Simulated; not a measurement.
The polonium ion Po2+, 82 electrons, occupied as [Hg] 6p2.

Method: Dirac Kohn-Sham, BP86, spin-unpolarised, spherical densities, point nucleus; open shells fill j = l - 1/2 first; computed with a radial shooting solver on a logarithmic mesh with Libxc functionals.

Energy parts (hartree):
total: -22249.3614
kinetic: 26153.6084
electron-nucleus: -56468.4359
Hartree: 8474.5427
exchange-correlation: -409.0766

Orbitals (lengths in bohr, moments of r in powers of bohr; r(max) is where P^2 peaks; r(90%) holds 90 % of the orbital's charge):
orbital	occ.	eigenvalue (hartree)	r(max)	<r^2>	r(90%)	<1/r>	small-component weight
1s1/2	2	-3422.918	0.009467	0.0003352	0.0285	105.4	1.03e-01
2s1/2	2	-617.6968	0.05545	0.005014	0.102	26.16	2.40e-02
2p1/2	2	-593.6933	0.04040	0.003516	0.0887	26.09	2.41e-02
2p3/2	4	-503.3677	0.04835	0.004694	0.101	20.52	2.10e-02
3s1/2	2	-150.3774	0.1561	0.03246	0.248	9.581	8.10e-03
3p1/2	2	-139.5352	0.1452	0.02944	0.239	9.485	8.04e-03
3p3/2	4	-119.2420	0.1612	0.03572	0.263	8.026	7.15e-03
3d3/2	4	-101.5697	0.1250	0.02715	0.237	7.927	7.04e-03
3d5/2	6	-97.28665	0.1293	0.02885	0.243	7.608	6.80e-03
4s1/2	2	-35.45984	0.3500	0.1545	0.530	4.078	2.82e-03
4p1/2	2	-30.72666	0.3472	0.1562	0.538	3.966	2.72e-03
4p3/2	4	-25.69220	0.3793	0.1866	0.587	3.462	2.38e-03
4d3/2	4	-18.01871	0.3696	0.1921	0.607	3.269	2.17e-03
4d5/2	6	-17.07980	0.3793	0.2024	0.623	3.157	2.09e-03
4f5/2	6	-7.10313	0.3325	0.2162	0.672	2.836	1.73e-03
5s1/2	2	-6.93573	0.7537	0.7343	1.15	1.720	7.91e-04
4f7/2	8	-6.88344	0.3369	0.2222	0.682	2.794	1.70e-03
5p1/2	2	-5.27023	0.7866	0.8312	1.23	1.600	7.02e-04
5p3/2	4	-4.27126	0.8619	1.010	1.36	1.415	5.92e-04
5d3/2	4	-1.92805	0.9816	1.520	1.71	1.146	4.03e-04
5d5/2	6	-1.80102	1.011	1.626	1.78	1.104	3.79e-04
6s1/2	2	-1.22548	1.767	4.401	2.85	0.6524	1.44e-04
6p1/2	2	-0.84804	2.019	5.998	3.35	0.5530	1.04e-04
6p3/2	0	-0.73149	2.249	7.358	3.70	0.4927	8.48e-05
7s1/2	0	-0.37353	4.230	23.77	6.57	0.2773	3.26e-05

The highest occupied level is 6p1/2 at -23.076 eV. For comparison, the ionisation energy in NIST's Atomic Spectra Database is 27 eV (semi-empirical). In exact Kohn-Sham theory the highest level is minus the ionisation energy, but local and semilocal functionals leave it too shallow, through self-interaction and a potential that decays too fast; potentials with the right tail come closer.

Beside tabulated values, note that spin-unpolarised runs miss the spin-polarisation part of the exchange energy of open shells.

The calculation behind this took 0.2 s of wall time on one thread (processor not recorded).
